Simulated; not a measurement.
Fm, configuration [Rn] 5f12 7s2.

Method: Dirac Kohn-Sham, RPBE, spin-unpolarised, spherical densities, finite nucleus; open shells fill j = l - 1/2 first; Fermi nuclear charge, rms radius 5.89 fm (estimated from 0.836 A^(1/3) + 0.57 fm); computed with a radial shooting solver on a logarithmic mesh with Libxc functionals.

Energy parts (eV):
part                       energy
total                  -949190.48
kinetic                1221623.07
electron-nucleus      -2505503.51
Hartree                 349977.78
exchange-correlation    -15287.82

Orbitals (lengths in bohr, moments of r in powers of bohr; <r^-3> diverges for s and p1/2):
\begin{tabular}{lrrrrrr}
orbital & occ. & eigenvalue (eV) & <r^-3> & <1/r> & <r^4> & <r> \\ \hline
1s1/2 & 2 & -142140.5 & - & 143.4 & 1.242e-07 & 0.01201 \\
2s1/2 & 2 & -27426.23 & - & 37.03 & 0.00001608 & 0.04948 \\
2p1/2 & 2 & -26564.47 & - & 37.10 & 8.905e-06 & 0.03950 \\
2p3/2 & 4 & -20718.64 & 48050 & 25.12 & 0.00001968 & 0.05089 \\
3s1/2 & 2 & -7100.693 & - & 13.32 & 0.0005711 & 0.1294 \\
3p1/2 & 2 & -6697.206 & - & 13.26 & 0.0004749 & 0.1208 \\
3p3/2 & 4 & -5321.096 & 12370 & 10.07 & 0.0008437 & 0.1412 \\
3d3/2 & 4 & -4685.644 & 2221 & 9.977 & 0.0005220 & 0.1211 \\
3d5/2 & 6 & -4421.208 & 1620 & 9.396 & 0.0006114 & 0.1270 \\
4s1/2 & 2 & -1891.823 & - & 5.717 & 0.01112 & 0.2792 \\
4p1/2 & 2 & -1703.312 & - & 5.613 & 0.01105 & 0.2760 \\
4p3/2 & 4 & -1329.779 & 3419 & 4.525 & 0.01837 & 0.3147 \\
4d3/2 & 4 & -1032.029 & 586.5 & 4.352 & 0.01836 & 0.3084 \\
4d5/2 & 6 & -965.6986 & 414.9 & 4.147 & 0.02098 & 0.3195 \\
4f5/2 & 6 & -573.3572 & 107.6 & 3.909 & 0.01953 & 0.3022 \\
4f7/2 & 8 & -554.9349 & 99.50 & 3.832 & 0.02081 & 0.3075 \\
5s1/2 & 2 & -433.0735 & - & 2.594 & 0.1816 & 0.5677 \\
5p1/2 & 2 & -355.0606 & - & 2.484 & 0.2093 & 0.5845 \\
5p3/2 & 4 & -258.4883 & 878.1 & 2.066 & 0.3532 & 0.6659 \\
5d3/2 & 4 & -144.2420 & 129.1 & 1.846 & 0.5456 & 0.7283 \\
5d5/2 & 6 & -129.9647 & 89.44 & 1.764 & 0.6366 & 0.7562 \\
5f5/2 & 6 & -5.8387 & 12.09 & 1.227 & 5.865 & 1.104 \\
5f7/2 & 6 & -3.8883 & 10.68 & 1.182 & 8.071 & 1.155 \\
6s1/2 & 2 & -59.3414 & - & 1.074 & 4.539 & 1.257 \\
6p1/2 & 2 & -36.2403 & - & 0.9495 & 7.496 & 1.403 \\
6p3/2 & 4 & -21.6679 & 120.3 & 0.7615 & 16.71 & 1.696 \\
6d3/2 & 0 & -0.7117 & 3.728 & 0.3545 & 1192 & 3.982 \\
7s1/2 & 2 & -3.9635 & - & 0.3222 & 494.9 & 3.891 \\
7p1/2 & 0 & -1.2790 & - & 0.2234 & 2336 & 5.585 \\
\end{tabular}

The highest occupied level is 5f7/2 at -3.888 eV. The electron density at the nucleus is 1.219e+07 e/bohr^3. For comparison, the ionisation energy in NIST's Atomic Spectra Database is 6.5 eV (semi-empirical). In exact Kohn-Sham theory the highest level is minus the ionisation energy, but local and semilocal functionals leave it too shallow, through self-interaction and a potential that decays too fast; potentials with the right tail come closer.

Beside tabulated values, note that spin-unpolarised runs miss the spin-polarisation part of the exchange energy of open shells.

Time and hardware: the run behind this took 0.26 s of wall time on one thread (processor not recorded).
